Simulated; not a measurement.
Reactions of CH2BClFN, SMILES `C=NB(F)Cl`.

Computed with an electronic-structure code on PBE0-D4/def2-TZVP structures; ΔE is electronic, products minus reactants. CCSD(T)/CBS is the MP2 limit (def2-TZVPP, def2-QZVPP) plus CCSD(T) − MP2 in def2-TZVPP, frozen cores. This one scheme is used for every species. Functionals use def2-TZVPP. For Ga, Se, Ti outer-core shells are correlated without core-valence functions, which leaves a few kJ/mol of doubt a bond. Scalar relativity is left out up to krypton. One conformer a species, not always the lowest.

| reaction | PBE-D4 (kJ/mol) | r2SCAN-D4 (kJ/mol) | ωB97M-V (kJ/mol) | PBE0-D4 (kJ/mol) |
| --- | --- | --- | --- | --- |
| `C=NB(F)Cl` + `C[SeH]` → `C[Se]B(F)Cl` + `C=N` | 8 | 9 | 10 | 9 |
| `C=NB(F)Cl` + `C=C[Si](N)(F)O[SiH3]` → `C=NB(F)F` + `C=C[Si](N)(Cl)O[SiH3]` | -10 | -9 | -12 | -12 |
| `C=NB(F)Cl` + `[OH][Ti]([OH])([OH])[Cl]` → `C=NB(O)F` + `[OH][Ti]([OH])([Cl])[Cl]` | -61 | -68 | -67 | -68 |
| `C=NB(F)Cl` + `CCOB(C)F` → `CCOB(F)Cl` + `C=NB(C)F` | -1 | 0 | 0 | 0 |
| `C=NB(F)Cl` + CH₃OH → `COB(F)Cl` + `C=N` | -56 | -63 | -67 | -60 |
| `C=NB(F)Cl` + `CO[SiH](C)Cl` → `COB(F)Cl` + `C=N[SiH](C)Cl` | -9 | -10 | -13 | -11 |
| `C=NB(F)Cl` + `[F][Ga]([F])[SiH3]` → `C=NB(F)[SiH3]` + `[F][Ga]([F])[Cl]` | 34 | 30 | 34 | 32 |
| `C=NB(F)Cl` + `C=C(C)B(C)F` → `C=C(C)B(F)Cl` + `C=NB(C)F` | -17 | -17 | -16 | -16 |
| `C=NB(F)Cl` + HCl → `FB(Cl)Cl` + `C=N` | -1 | -3 | -5 | -2 |
| `C=NB(F)Cl` + `B[Se]C` → `C[Se]B(F)Cl` + `BN=C` | -25 | -21 | -16 | -18 |

Problem. Give the CCSD(T)/CBS values in the same order. (Best estimate.)

Solution. The program gave: 1, -9, -71, 1, -69, -14, 32, -16, -6, -13 kJ/mol.

Largest T1 diagnostic: 0.024, for `[OH][Ti]([OH])([Cl])[Cl]`.

Wall times of runs on species here (2 to 15 atoms): PBE-D4/def2-TZVPP single point (26 runs), 0.25 to 6 s each on 2 to 4 threads, plus one NVIDIA H100 GPU for 3 of the runs; PBE0-D4/def2-TZVP vibrational analysis (21 runs), 1.5 s to 4.3 min each on 2 to 4 threads. They ran on various AMD EPYC, Arm Neoverse and Intel Xeon processors (where recorded). Some hosts and some GPUs were shared, so the times are rough. The program was a development build.
